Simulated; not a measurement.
A set of 12 reactions (redistribution), with CCSD(T)/CBS values in kJ/mol:

| reaction | ΔE |
| --- | --- |
| `CC[Se][Hf]([Cl])([Cl])[Cl]` + `FB[SeH]` → `[Cl][Hf]([Cl])([Cl])[SeH]` + `CC[Se]BF` | -0.9 |
| `CB(C)BN` + `C=[C]([SiH3])[GeH3]` → `C=C([SiH3])BN` + `C[B](C)[GeH3]` | -49.4 |
| `CCB(N)O` + `[CH3][GeH2][CH]=O` → `NB(O)C=O` + `C[CH2][GeH2][CH3]` | -14.8 |
| `C[O][Ti]([F])([Cl])[SeH]` + `C[O][W](=[O])(=[O])[N](C)C` → `C[N](C)[Ti]([F])([Cl])[SeH]` + `C[O][W](=[O])(=[O])[O]C` | 20.3 |
| `[F][InH][SeH]` + `C/N=C(\C)[SiH3]` → `[CH3][In]([F])[SeH]` + `C/N=C\[SiH3]` | -19.4 |
| `[F][In]([F])[F]` + `C[CH2][Ga]([F])[F]` → `C[CH2][In]([F])[F]` + `[F][Ga]([F])[F]` | -21.7 |
| `[SH][Al]([Cl])[Cl]` + `N#C[SiH2][GaH2]` → `N#[C][Al]([Cl])[Cl]` + `S[SiH2][GaH2]` | 39.9 |
| `[F][InH][SeH]` + `O[SiH2]S` → `[F][InH][SH]` + `O[SiH2][SeH]` | 20.8 |
| `[OH][Sc]([OH])[F]` + `NC1(F)BN1` → `[NH2][Sc]([OH])[F]` + `OC1(F)BN1` | 80.0 |
| `F[SiH](F)O[SiH2]S` + `O[CH2][GeH3]` → `O[SiH2]O[SiH](F)F` + `S[CH2][GeH3]` | -102.6 |
| `[SiH3][O][Mg][SH]` + `CO[Si]O` → `C[O][Mg][SH]` + `O[Si]O[SiH3]` | 28.0 |
| `C[O][AlH][GeH3]` + `BC[SiH2]CF` → `B[CH2][AlH][GeH3]` + `CO[SiH2]CF` | 25.8 |

Gas-phase electronic energies from the program, PBE0-D4/def2-TZVP geometries. CCSD(T)/CBS is the MP2 limit (def2-TZVPP, def2-QZVPP) plus CCSD(T) − MP2 in def2-TZVPP, frozen cores. This one scheme is used for every species. Double bonds are as drawn, so ΔE can hold a change between cis and trans. DFT in def2-TZVPP. B3LYP here is the variant with VWN-RPA as its local correlation; programs differ in this. Elements past krypton have def2 core potentials. For Ga, Ge, Hf, In, Mg, Sc, Se, Ti, W outer-core shells are correlated without core-valence functions, which leaves a few kJ/mol of doubt a bond. Scalar relativity is left out up to krypton. One conformer a species, not always the lowest. Close contacts that the SMILES don't draw, and that count in the energies: H···Hf 2.67 Å in `CC[Se][Hf]([Cl])([Cl])[Cl]`.

(1) Give the mean, mean absolute and largest difference (level minus CCSD(T)/CBS, kJ/mol) for: PBE-D4, PBE0-D4, ωB97X-V, ωB97M-V, B2PLYP, PBE, B3LYP, SCS-MP2/def2-TZVPP, CCSD/def2-TZVPP, HF/def2-QZVPP, MP2/def2-QZVPP, HF/CBS(def2), MP2/CBS(def2), CCSD/CBS(def2). (Best estimate.)

The largest T1 diagnostic in the set is 0.023, for `C[O][Ti]([F])([Cl])[SeH]` (customary mark 0.02).

CCSD(T)/CBS is a level of theory with its own doubt, and the functionals carry their triple-zeta basis error, so these figures describe this set and don't rank the functionals.

## Answers

(1) The program gave:
| level | mean | mean absolute | largest |
| --- | --- | --- | --- |
| PBE-D4 | 1.3 | 3.9 | 16.5 |
| PBE0-D4 | 1.1 | 3.7 | 12.7 |
| ωB97X-V | 1.7 | 3.0 | 8.2 |
| ωB97M-V | 0.7 | 2.5 | 6.1 |
| B2PLYP | 0.0 | 2.6 | -7.6 |
| PBE | 1.2 | 4.5 | 17.2 |
| B3LYP | 0.5 | 4.1 | -9.3 |
| SCS-MP2/def2-TZVPP | -1.0 | 2.7 | -16.2 |
| CCSD/def2-TZVPP | -0.3 | 2.7 | -13.7 |
| HF/def2-QZVPP | 0.7 | 5.0 | -14.0 |
| MP2/def2-QZVPP | -1.1 | 2.8 | -11.1 |
| HF/CBS(def2) | 0.7 | 5.0 | -14.0 |
| MP2/CBS(def2) | -0.9 | 2.5 | -6.9 |
| CCSD/CBS(def2) | 0.1 | 0.9 | -2.7 |

Wall-clock times of runs on species here (4 to 17 atoms): PBE-D4/def2-TZVPP single point (47 runs), 0.65 to 15 s each on 2 to 4 threads, plus one NVIDIA H100 GPU for 5 of the runs; B97M-V/def2-TZVPP single point (36 runs), 2.2 to 16 s each on 2 to 4 threads, plus one NVIDIA H100 GPU for 4 of the runs; wB97M-V/def2-TZVPP single point (47 runs), 2.8 to 24 s each on 2 to 4 threads, plus one NVIDIA H100 GPU for 5 of the runs; CCSD(T)/def2-QZVPP single point (4 runs), 10 to 14 s each on one NVIDIA H100 GPU, with 2 threads; PBE0-D4/def2-TZVP relaxation (47 runs), 4.5 s to 3.2 min each on 2 to 4 threads, plus one NVIDIA H100 GPU for 5 of the runs; PBE0-D4/def2-TZVP vibrational analysis (34 runs), 17 s to 3.7 min each on 2 to 4 threads, plus one NVIDIA H100 GPU for 2 of the runs. They ran on various AMD EPYC, Arm Neoverse and Intel Xeon processors (where recorded). Some hosts and some GPUs were shared, so the times are rough. The program was a development build.
